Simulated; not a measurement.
The numbers below are computed, except where a source is named.
All-electron atom: Fr6+ in [Hg] 6p1 (the NIST ground configuration).

Level of theory: scalar-relativistic Kohn-Sham, r2SCAN, spin-polarised, spherical densities, finite nucleus; open shells are filled with parallel spins first (spin-orbit coupling, left out, can overturn this in heavy ions); meta-GGA in the generalised Kohn-Sham scheme; Fermi nuclear charge, rms radius 5.6951 fm (a radial shooting solver on a logarithmic mesh with Libxc functionals).

Energy parts (eV):
| part | energy |
|---|---|
| total | -659695.04 |
| kinetic | 758932.68 |
| electron-nucleus | -1651007.51 |
| Hartree | 243976.54 |
| exchange-correlation | -11596.76 |

Orbitals (lengths in bohr, moments of r in powers of bohr; <r^-3> diverges for s and p1/2):
orbital,occ.,eigenvalue (eV),<r^-3>,<r>
1s up,1,-101497.8,-,0.01480
1s down,1,-101497.7,-,0.01480
2s up,1,-18658.38,-,0.06221
2s down,1,-18658.38,-,0.06221
2p up,3,-15785.93,37610,0.05719
2p down,3,-15785.90,37610,0.05719
3s up,1,-4667.707,-,0.1603
3s down,1,-4667.688,-,0.1603
3p up,3,-3854.930,8946,0.1634
3p down,3,-3854.903,8946,0.1634
3d up,5,-3085.635,1039,0.1484
3d down,5,-3085.607,1039,0.1484
4s up,1,-1189.155,-,0.3501
4s down,1,-1189.102,-,0.3501
4p up,3,-922.0400,2274,0.3746
4p down,3,-921.9862,2274,0.3746
4d up,5,-630.7383,237.8,0.3911
4d down,5,-630.6766,237.8,0.3911
4f up,7,-315.1026,51.05,0.3970
4f down,7,-315.0338,51.06,0.3970
5s up,1,-293.1221,-,0.7511
5s down,1,-292.9617,-,0.7513
5p up,3,-214.1519,483.3,0.8460
5p down,3,-214.0378,482.8,0.8460
5d up,5,-125.6916,39.26,1.019
5d down,5,-125.4745,39.44,1.015
6s up,1,-90.9741,-,1.635
6s down,1,-89.3566,-,1.619
6p up,1,-70.2138,95.68,1.894
6p down,0,-68.1506,98.58,1.882

The highest occupied level is 6p up at -70.214 eV. The spin density at the nucleus is -28.08 e/bohr^3 (1s -1.63, 2s 0.72, 3s 1.02, 4s 0.94, 5s 3.69, 6s -32.83). Spin moment in Bohr magnetons: 1. The electron density at the nucleus is 4.457e+06 e/bohr^3 (large components only). Summed over all electrons, <r^2> = 33.83 bohr^2, which gives a Langevin (diamagnetic) susceptibility term of -26.8 x 10^-6 cm^3/mol. For comparison, the ionisation energy in NIST's Atomic Spectra Database is 80 eV (theoretical). In exact Kohn-Sham theory the highest level is minus the ionisation energy, but local and semilocal functionals leave it too shallow, through self-interaction and a potential that decays too fast; potentials with the right tail come closer. The density falls to 0.001 e/bohr^3 at r = 3.15 bohr.

Time and hardware: the run behind this took 0.25 s on one thread (processor not recorded).
